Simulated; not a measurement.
Molecular dynamics of C2H7AlBrF

Input:

```yaml
crystal:
  periodic: [false, false, false]
  atoms:
    - { symbol: Al, position_ang: [0.013427, 0.257721, -0.126522] }
    - { symbol: F, position_ang: [0.008252, 0.072596, 1.660235] }
    - { symbol: C, position_ang: [1.761553, -0.081114, -0.90094] }
    - { symbol: H, position_ang: [1.927123, -1.161116, -1.054911] }
    - { symbol: H, position_ang: [1.865615, 0.404314, -1.885269] }
    - { symbol: H, position_ang: [2.573938, 0.290235, -0.25669] }
    - { symbol: C, position_ang: [-1.749557, 0.003349, -0.899696] }
    - { symbol: H, position_ang: [-1.976958, -1.068954, -1.026575] }
    - { symbol: H, position_ang: [-2.540139, 0.436766, -0.26718] }
    - { symbol: H, position_ang: [-1.823761, 0.468838, -1.896193] }
    - { symbol: Br, position_ang: [0.075967, 2.72385, 0.836354] }
    - { symbol: H, position_ang: [0.042239, 1.410213, 1.704786] }
basis:
  gaussian: { orbitals: def2-SVP }
hamiltonian:
  xc: pbe0
  dispersion: d4
md:
  timestep: 0.5
  n_steps: 200
  ensemble: nve
  temperature: 300.0
  initial_velocities: maxwell_boltzmann
  seed: 9827
```

Launched with:

```bash
$ dft run input.yaml --threads 4 --pin off --max-ram 5120MiB --backend cpu --events-out ev --progress --plain --runs-dir out
```

It starts at the highest image of a converged band, a first-order saddle point between two minima.

Output, in part (step lines, the closing report, with atoms numbered from 0):

```
md step     0: t =     0.00 fs  T =   300.0 K  F+E_penalty+E_count = -81520.55135278 eV  E_kin = 0.387780 eV  conserved = -81520.16357278 eV  (25 SCF iters)
md step     1: t =     0.50 fs  T =   292.4 K  F+E_penalty+E_count = -81520.54143920 eV  E_kin = 0.377934 eV  conserved = -81520.16350495 eV  (28 SCF iters)
md step     2: t =     1.00 fs  T =   271.5 K  F+E_penalty+E_count = -81520.51389759 eV  E_kin = 0.350892 eV  conserved = -81520.16300547 eV  (29 SCF iters)
md step     3: t =     1.50 fs  T =   243.6 K  F+E_penalty+E_count = -81520.47703471 eV  E_kin = 0.314828 eV  conserved = -81520.16220624 eV  (29 SCF iters)
md step     4: t =     2.00 fs  T =   218.2 K  F+E_penalty+E_count = -81520.44349249 eV  E_kin = 0.282030 eV  conserved = -81520.16146284 eV  (29 SCF iters)
md step     5: t =     2.50 fs  T =   203.9 K  F+E_penalty+E_count = -81520.42478330 eV  E_kin = 0.263610 eV  conserved = -81520.16117344 eV  (29 SCF iters)
md step     6: t =     3.00 fs  T =   204.1 K  F+E_penalty+E_count = -81520.42536947 eV  E_kin = 0.263881 eV  conserved = -81520.16148890 eV  (29 SCF iters)
md step     7: t =     3.50 fs  T =   215.3 K  F+E_penalty+E_count = -81520.44044138 eV  E_kin = 0.278249 eV  conserved = -81520.16219227 eV  (29 SCF iters)
[... lines left out ...]
md step   197: t =    98.50 fs  T =   180.0 K  F+E_penalty+E_count = -81520.39438765 eV  E_kin = 0.232631 eV  conserved = -81520.16175644 eV  (24 SCF iters)
md step   198: t =    99.00 fs  T =   197.0 K  F+E_penalty+E_count = -81520.41695311 eV  E_kin = 0.254687 eV  conserved = -81520.16226628 eV  (24 SCF iters)
md step   199: t =    99.50 fs  T =   215.3 K  F+E_penalty+E_count = -81520.44118923 eV  E_kin = 0.278338 eV  conserved = -81520.16285112 eV  (24 SCF iters)
md step   200: t =   100.00 fs  T =   228.1 K  F+E_penalty+E_count = -81520.45809416 eV  E_kin = 0.294864 eV  conserved = -81520.16322996 eV  (26 SCF iters)
Total energy: -81520.45812322 eV, -2995.8215794770 hartree
Atom 0 at     0.044868     0.713461    -0.247412 Å, force    -0.470363    -1.475595    -0.341051 eV/Å
Atom 1 at     0.051629    -0.201055     1.833859 Å, force     0.055745     0.012564    -0.292052 eV/Å
Atom 2 at     1.661545    -0.129511    -0.867960 Å, force     0.190246    -0.057394     0.084599 eV/Å
Atom 3 at     1.627557    -1.203699    -0.592739 Å, force     0.085727     0.225749     0.024126 eV/Å
Atom 4 at     1.771634    -0.093383    -1.963659 Å, force     0.072306     0.109721     0.017491 eV/Å
Atom 5 at     2.531063     0.347080    -0.391166 Å, force     0.217953    -0.181760    -0.138681 eV/Å
Atom 6 at    -1.653131    -0.059951    -0.788105 Å, force     0.727591    -0.386349     0.804362 eV/Å
Atom 7 at    -1.935291    -0.717977     0.049877 Å, force    -0.088408    -0.036128     0.138344 eV/Å
Atom 8 at    -2.490798     0.592257    -0.956973 Å, force    -0.625646     0.456886    -0.455738 eV/Å
Atom 9 at    -1.435761    -0.746516    -1.606152 Å, force    -0.242470    -0.045123    -0.574161 eV/Å
Atom 10 at     0.054820     2.676709     0.795443 Å, force     0.087633     1.175541     0.630892 eV/Å
Atom 11 at     0.059507     0.629068     2.262657 Å, force    -0.010314     0.201888     0.101869 eV/Å
Dipole moment:     0.035104    -0.118251     0.210427 e Å
```

The steps, from the saved trajectory:

```
time (fs)  T (K)  potential energy less start (eV)  conserved less start (meV/atom)
        0    300                             0.000                             0.00
        3    204                             0.126                             0.17
        6    202                             0.128                             0.09
        9    173                             0.166                             0.14
       12    198                             0.133                             0.08
       15    197                             0.134                             0.04
       18    125                             0.229                             0.17
       21    206                             0.122                             0.04
       24    167                             0.174                             0.19
       27    210                             0.118                             0.05
       30    124                             0.230                             0.16
       33    155                             0.188                             0.06
       36    161                             0.181                             0.07
       39    147                             0.199                             0.15
       42    208                             0.120                             0.06
       45    181                             0.156                             0.18
       48    246                             0.071                             0.05
       51    208                             0.121                             0.15
       54    268                             0.042                             0.06
       57    284                             0.022                             0.08
       60    265                             0.047                             0.14
       63    290                             0.014                             0.09
       66    276                             0.033                             0.16
       69    348                            -0.062                             0.03
       72    297                             0.006                             0.14
       75    306                            -0.007                             0.07
       78    291                             0.013                             0.09
       81    258                             0.056                             0.14
       84    245                             0.072                             0.08
       87    172                             0.167                             0.15
       90    204                             0.125                             0.05
       93    178                             0.160                             0.13
       96    202                             0.128                             0.07
       99    197                             0.134                             0.11
```

All steps were run. The conserved energy stayed within 0.2 meV per atom of its start (net change 0.029 meV per atom), so the integration is sound. A run of 0.1 ps of so small a system gives no equilibrium averages. The orbitals stay closed-shell, which can raise the energy where a bond breaks towards radicals; this wasn't checked here.

Between its relaxed ends the band would form F2–H12 and break Br11–H12. These pairs go: F2–H12 1.34 → 0.93 Å, Br11–H12 1.58 → 2.52 Å. In the last frame they stand as after the step (other bonds may differ from the relaxed reactants and products). Also parted: Al1–F2 1.80 → 2.27 Å. It ends as C2H6AlBr + FH. Pairs count as bonded within 1.25 times the sum of covalent radii (0.12 Å more for H–H).

Last frame:

```xyz
12
Properties=species:S:1:pos:R:3
Al 0.045 0.714 -0.247
F 0.052 -0.201 1.834
C 1.661 -0.130 -0.868
H 1.628 -1.204 -0.593
H 1.772 -0.093 -1.964
H 2.531 0.347 -0.391
C -1.653 -0.060 -0.788
H -1.935 -0.718 0.050
H -2.491 0.592 -0.957
H -1.436 -0.747 -1.606
Br 0.055 2.677 0.795
H 0.059 0.629 2.263
```

Time of the run: 7.9 min on 4 threads of Arm Neoverse V1, on a shared host, peak memory 0.34 GiB.
